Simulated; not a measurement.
Charge is removed step by step from the 3p3/2 level of the copper ion Cu2+, starting from [Ne] 3s2 3p(1/2: 2, 3/2: 4) 3d9. Level of theory: Dirac Kohn-Sham, LDA (Slater exchange, Perdew-Wang correlation), spin-unpolarised, spherical densities, point nucleus; open shells fill j = l - 1/2 first (a radial shooting solver on a logarithmic mesh with Libxc functionals). At the starting occupation the eigenvalue is -96.682 eV. Estimate the energy to remove one whole electron from this level, the eigenvalue at the end, and how far E(n) bends from a straight line.

Answer. Delta-SCF 107.06 eV; final eigenvalue -117.87 eV; the deviation from the straight line is -2.651 eV at 0.5 electron removed, the largest on the grid computed. Slater's transition state (half an electron removed) gives 106.95 eV. Integrating minus the eigenvalue over the occupation (Janak's theorem) gives 107.06 eV. The mean slope of the eigenvalue, de/dn, is 21.2 eV per electron.

Cost: 9 timed runs behind this took 0.06 to 0.07 s of wall time each (median 0.07 s), on one thread (processor not recorded).
